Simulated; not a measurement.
Harmonic frequencies (cm⁻¹) at PBE0-D4/def2-TZVP from the program: 67, 71, 97, 98, 107, 109, 115, 277, 280, 297, 368, 523, 524, 602, 625, 860, 929, 936, 1088, 1112, 1173, 1174, 1196, 1196, 1465, 1470, 1482, 1487, 1496, 1502, 2221, 2235, 2253, 3003, 3006, 3068, 3070, 3110, 3111.

Each molecule was computed in one conformer, which needn't be the lowest.

(1) Which molecule is it?
A. `CO[As]([SiH3])OC`
B. `C[As](C)[SiH3]`
C. `C[As](C)C`
D. `CC[AsH]C`

Results:

(1) A.

Wall times of runs on species here: PBE0-D4/def2-TZVP vibrational analysis (4 runs), 3.1 to 3.4 min each. They ran on 2 to 4 threads of various AMD EPYC and Intel Xeon processors (where recorded), plus one NVIDIA H100 GPU for one of the runs. Some shared hosts and GPUs; development build.
